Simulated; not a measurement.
System: AlPH$_{6}$, charge 0, singlet. AlPH6 (SMILES P.[AlH3]).
B3LYP-D3(BJ)/def2-TZVP minimum from the program:
```
P
H 1 1.4081
H 1 1.4081 2 98.55
H 1 1.4081 2 98.55 3 -100.06
Al 1 2.5450 2 118.94 3 129.97
H 5 1.5909 1 96.80 2 60.00
H 5 1.5909 6 118.62 1 -101.58
H 5 1.5909 6 118.62 7 -156.83
```

Total energies in hartree. UHF or UKS for unpaired electrons; spin-orbit terms are left out. Correlated methods leave the cores frozen. No relativity. Where a partner has so few electrons that a lower coupled-cluster level is exact, that level stands in.

| species | HF/cc-pV(T+d)Z | CCSD(T)/cc-pV(T+d)Z | HF/cc-pV(Q+d)Z | CCSD(T)/cc-pV(Q+d)Z | CCSDT(Q)/cc-pV(T+d)Z |
|---|---|---|---|---|---|
| 1: AlPH6 (SMILES P.[AlH3]) | -586.15433 | -586.48377 | -586.16105 | -586.50662 | -586.48549 |
| 2: Al (doublet) | -241.87908 | -241.93131 | -241.88044 | -241.93374 | -241.93179 |
| 3: H (doublet) | -0.49981 | -0.49981 | -0.49995 | -0.49995 | -0.49981 |
| 4: P (quartet) | -340.71631 | -340.82157 | -340.71872 | -340.82830 | -340.82249 |

Work out the atomisation energy (electronic, to ground-state atoms) in kJ/mol: take Hartree-Fock from cc-pV(Q+d)Z, extrapolate the CCSD(T) correlation energy as X^-3 (X = 3, 4), and add CCSDT(Q) - CCSD(T) in cc-pV(T+d)Z. 1 hartree = 2625.5 kJ/mol.


Species 1: correlation (64·(-0.34557) - 27·(-0.32944))/37 = -0.35734; step -0.00172; E1 = -586.16105 + (-0.35734) + (-0.00172) = -586.52011
Species 2: correlation (64·(-0.05330) - 27·(-0.05223))/37 = -0.05408; step -0.00048; E2 = -241.88044 + (-0.05408) + (-0.00048) = -241.93500
Species 3: correlation (64·(0.00000) - 27·(0.00000))/37 = 0.00000; step +0.00000; E3 = -0.49995 + (0.00000) + (+0.00000) = -0.49995
Species 4: correlation (64·(-0.10958) - 27·(-0.10526))/37 = -0.11273; step -0.00092; E4 = -340.71872 + (-0.11273) + (-0.00092) = -340.83237
-1·E1 +1·E2 +6·E3 +1·E4 = 0.75304 hartree = 1977.1 kJ/mol.
